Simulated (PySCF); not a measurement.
C3H3Cl2FO.
SMILES with atom numbers: `[F:1][C:2]([Cl:3])([Cl:4])[C@@H:5]1[CH2:6][O:7]1` (hydrogens: H8 on C5; H9, H10 on C6)

Torsions of this conformer, `[F:1][C:2]([Cl:3])([Cl:4])[C@@H:5]1[CH2:6][O:7]1`: F1–C2–C5–C6 155°.

The closed-shell ground state was solved at several levels (PySCF, density fitting, gas phase, non-relativistic). One conformer (not necessarily the lowest) at the PBE0-D3(BJ)/def2-SVP geometry, without solvent, vibrations or thermal averaging.

```
             level  basis functions  HOMO (eV)  LUMO (eV)  gap (eV)  dipole (D)
BHandHLYP/pcSseg-1              148     -10.24       0.90     11.14        2.58
      KT3/pcSseg-1              148      -7.13      -1.45      5.68        2.16
     OPBE/pcSseg-1              148      -6.93      -1.29      5.64        2.17
      KT2/pcSseg-1              148      -7.14      -1.52      5.62        2.23
  LC-wPBE/pcSseg-1              148     -11.44       2.17     13.61        2.47
    B3LYP/pcSseg-1              148      -8.34      -0.57      7.77        2.36
```

Q: What might PBE0/STO-3G (46 basis functions) give for the same quantities?

A: HOMO -5.71 eV, LUMO 2.79 eV, gap 8.50 eV, dipole 1.95 D.

Q: Over all these levels, which gives the widest orbital gap and which the narrowest?

A: LC-wPBE/pcSseg-1 (range-separated hybrid) has the widest, 13.61 eV, and KT2/pcSseg-1 (GGA) the narrowest, 5.62 eV. The two share the basis. From the narrowest to the widest the HOMO moves by -4.30 eV and the LUMO by +3.69 eV.

Q: In the pcSseg-1 basis, how does the gap go with the fixed share of exact exchange?

A: KT2 (0 %) 5.62 eV; OPBE (0 %) 5.64 eV; KT3 (0 %) 5.68 eV; B3LYP (20 %) 7.77 eV; BHandHLYP (50 %) 11.14 eV. Each rise in the share widens the gap here.

Q: How far do the dipole and the HOMO energy spread over the levels?

A: The dipole runs from 1.95 to 2.58 D (mean 2.27 D) and the HOMO from -11.44 to -5.71 eV.

Wall time of the runs with 10 atoms in the input: PBE0/STO-3G NMR shielding, 3.4 s; BHandHLYP/pcSseg-1 NMR shielding, 12 s; B3LYP/pcSseg-1 NMR shielding, 12 s; KT2/pcSseg-1 NMR shielding, 17 s; OPBE/pcSseg-1 NMR shielding, 17 s; KT3/pcSseg-1 NMR shielding, 17 s; LC-wPBE/pcSseg-1 NMR shielding, 21 s. They ran on one thread of Arm Neoverse V2. The times give a sense of scale, and aren't a controlled comparison. The hosts were shared with other jobs.
